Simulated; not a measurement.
`C[SiH]1N=C1N` → `C1=NC[SiH2]N1`  (isomerisation)

Calculated with an electronic-structure code (gas phase, PBE0-D4/def2-TZVP geometries, no zero-point term in ΔE). CCSD(T)/CBS is the MP2 limit (def2-TZVPP, def2-QZVPP) plus CCSD(T) − MP2 in def2-TZVPP, frozen cores. Each species was taken in one conformer, which may not be the lowest.

```
        species  CCSD(T)/def2-TZVPP energy (Eh)
 `C[SiH]1N=C1N`                      -478.04817
`C1=NC[SiH2]N1`                      -478.07952
```

Problem. Work out ΔE.

Solution. ΔE = (-478.07952) − (-478.04817) = -0.03135 Eh = -82.3 kJ/mol. CCSD(T)/CBS gives -80.3 kJ/mol.

Largest T1 diagnostic among the species: 0.014.

The D4 term adds −5.5 kJ/mol with B3LYP and −2.6 kJ/mol with PBE0; it sums over pairs of atoms, weighted by their polarisabilities, and B3LYP, whose exchange is more repulsive, gets the larger term. In def2-TZVPP, CCSD(T) changes the Hartree–Fock value by +7.8 kJ/mol (the triples alone add +2.0 kJ/mol) and MP2 changes it by +13.9 kJ/mol. From PBE to PBE0 (25 % exact exchange), in def2-TZVPP and without D4, ΔE moves by −7.4 kJ/mol.

B3LYP here is the variant with VWN-RPA as its local correlation; programs differ in this.

Wall-clock times of runs on species here (11 atoms): PBE0-D4/def2-TZVPP single point (2 runs), 2.1 to 2.7 s each; PBE0-D4/def2-TZVP vibrational analysis, 2.7 min. They ran on 4 threads of Arm Neoverse V1 or Arm Neoverse V2 (where recorded). Some hosts were shared, and the program was a development build.
